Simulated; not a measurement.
Computed with an electronic-structure code on PBE0-D4/def2-TZVP structures; ΔE is electronic, products minus reactants. CCSD(T)/CBS is the MP2 limit (def2-TZVPP, def2-QZVPP) plus CCSD(T) − MP2 in def2-TZVPP, frozen cores. This one scheme is used for every species. DFT in def2-TZVPP. For Ga outer-core shells are correlated without core-valence functions, which leaves a few kJ/mol of doubt a bond. Scalar relativity is left out up to krypton. Each species was taken in one conformer, which may not be the lowest.

`C[O][Ga]([F])[GaH2]` → `[F][GaH][GaH2]` + `C=O`  (β-hydride elimination)

| level | ΔE (kJ/mol) |
| --- | --- |
| PBE-D4 | 169.9 |
| BLYP-D4 | 155.4 |
| PBE0-D4 | 179.2 |
| CAM-B3LYP-D4 | 174.8 |
| B2PLYP | 165.5 |
| r2SCANh | 179.7 |
| HF/def2-TZVPP | 145.5 |
| MP2/def2-QZVPP | 185.6 |

**Question.** What does CCSD(T)/CBS give? (An estimate is asked.)

**Answer.** The program gave: +175.8 kJ/mol. The listed levels differ from it by -5.9, -20.4, 3.4, -1.0, -10.3, 3.9, -30.3, 9.8 kJ/mol.

Largest T1 diagnostic among the species: 0.015.

From PBE to PBE0 (25 % exact exchange), in def2-TZVPP and without D4, ΔE moves by +10.2 kJ/mol. At CCSD(T), def2-SVP lies −14.7 kJ/mol from the extrapolated value and def2-TZVPP −3.6 kJ/mol.

CCSD(T)/CBS has its own doubt, a few kJ/mol and more with outer-core shells, so smaller differences from it don't rank the levels.

Wall-clock times of runs on species here (4 to 10 atoms): BLYP-D4/def2-TZVPP single point (3 runs), 0.35 to 4.5 s each on 2 threads; PBE0-D4/def2-TZVP vibrational analysis (3 runs), 4 to 84 s each on 2 threads, plus one NVIDIA H100 GPU for one of the runs. They ran on AMD EPYC 7R13 or Arm Neoverse V1 (where recorded). Some hosts and some GPUs were shared, so the times are rough. The program was a development build.
